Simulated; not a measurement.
Start from `N=[C](F)[AlH2]` and change one atom or group to get `N=C(O)F`.

PBE0-D4/def2-TZVP geometries, multiplicity 1. Each molecule was computed in one conformer, which needn't be the lowest.

```tsv
property	`N=[C](F)[AlH2]`
HOMO energy (PBE0/def2-TZVPP) / eV	-7.87
size of the dipole moment (ωB97M-V/def2-TZVPP) / D	3.00
size of the dipole moment (B3LYP/def2-TZVPP) / D	2.92
HOMO energy (PBE/def2-TZVPP) / eV	-6.44
HOMO–LUMO gap (PBE0/def2-TZVPP) / eV	5.45
HOMO–LUMO gap (PBE/def2-TZVPP) / eV	3.22
```

**Question.** What does the change do to each property? (An estimate is asked.)

**Answer.** The program gave:
```
                                          property  `N=C(O)F`  shift
                HOMO energy (PBE0/def2-TZVPP) / eV      -8.56  -0.69
size of the dipole moment (ωB97M-V/def2-TZVPP) / D       0.52  -2.48
  size of the dipole moment (B3LYP/def2-TZVPP) / D       0.55  -2.37
                 HOMO energy (PBE/def2-TZVPP) / eV      -7.10  -0.66
              HOMO–LUMO gap (PBE0/def2-TZVPP) / eV       9.40   3.95
               HOMO–LUMO gap (PBE/def2-TZVPP) / eV       6.83   3.61
```

With PBE0 the HOMO falls by 0.69 eV and the LUMO rises by 3.26 eV, so the gap widens by about 3.95 eV. PBE moves the HOMO by -0.66 eV and ωB97M-V by -0.71 eV. The zero-point energy changes by 7.3 kJ/mol with -3 modes. Dipoles are sizes alone; their direction can turn.

B3LYP here is the variant with VWN-RPA as its local correlation; programs differ in this.

Positive LUMOs are unbound, so they and the gaps depend on the basis.

Wall-clock times of runs on species here (6 to 7 atoms): PBE0-D4/def2-TZVPP single point (2 runs), 1.2 to 2.4 s each; B97M-V/def2-TZVPP single point (2 runs), 4.3 to 6.5 s each; wB97M-V/def2-TZVPP single point (2 runs), 4.7 to 8.5 s each; PBE0-D4/def2-TZVP relaxation (2 runs), 15 to 24 s each; PBE0-D4/def2-TZVP vibrational analysis (2 runs), 36 to 73 s each. They ran on 2 threads of Arm Neoverse V2 (where recorded). Some hosts were shared, so the times are rough. The program was a development build.
